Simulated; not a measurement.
Excited configurations of Ra II: one electron is placed in a higher orbital outside [Rn]. The ground configuration is [Rn] 7s1. Calculated with a radial shooting solver on a logarithmic mesh with Libxc functionals: scalar-relativistic Kohn-Sham, PBE, spin-polarised, spherical densities, point nucleus; open shells are filled with parallel spins first (spin-orbit coupling, left out, can overturn this in heavy ions). Excitation = E - E(ground); binding = E(ion) - E, where the ion is the core of charge +2; n* = 2/sqrt(2 binding) in atomic units, and the quantum defect is n - n*.

[
 {"outer orbital": "5f", "excitation (eV)": "5.518", "binding (eV)": "4.781", "n*": "3.374", "quantum defect": "1.626", "<r> (bohr)": "4.847"},
 {"outer orbital": "6d", "excitation (eV)": "1.645", "binding (eV)": "8.654", "n*": "2.508", "quantum defect": "3.492", "<r> (bohr)": "3.659"},
 {"outer orbital": "6f", "excitation (eV)": "6.901", "binding (eV)": "3.398", "n*": "4.002", "quantum defect": "1.998", "<r> (bohr)": "9.476"},
 {"outer orbital": "7p", "excitation (eV)": "3.078", "binding (eV)": "7.221", "n*": "2.745", "quantum defect": "4.255", "<r> (bohr)": "5.594"},
 {"outer orbital": "7d", "excitation (eV)": "5.870", "binding (eV)": "4.429", "n*": "3.505", "quantum defect": "3.495", "<r> (bohr)": "8.385"},
 {"outer orbital": "7f", "excitation (eV)": "8.004", "binding (eV)": "2.295", "n*": "4.869", "quantum defect": "2.131", "<r> (bohr)": "15.86"}
]

The Delta-SCF ionisation energy is 10.299 eV (NIST Atomic Spectra Database: 10.147 eV, measured). Self-interaction in the functional shifts the binding energies and quantum defects, so they are the method's values and not measured ones.

Run times: 8 timed runs behind this took 0.33 to 0.5 s of wall time each (median 0.42 s), on one thread (processor not recorded).
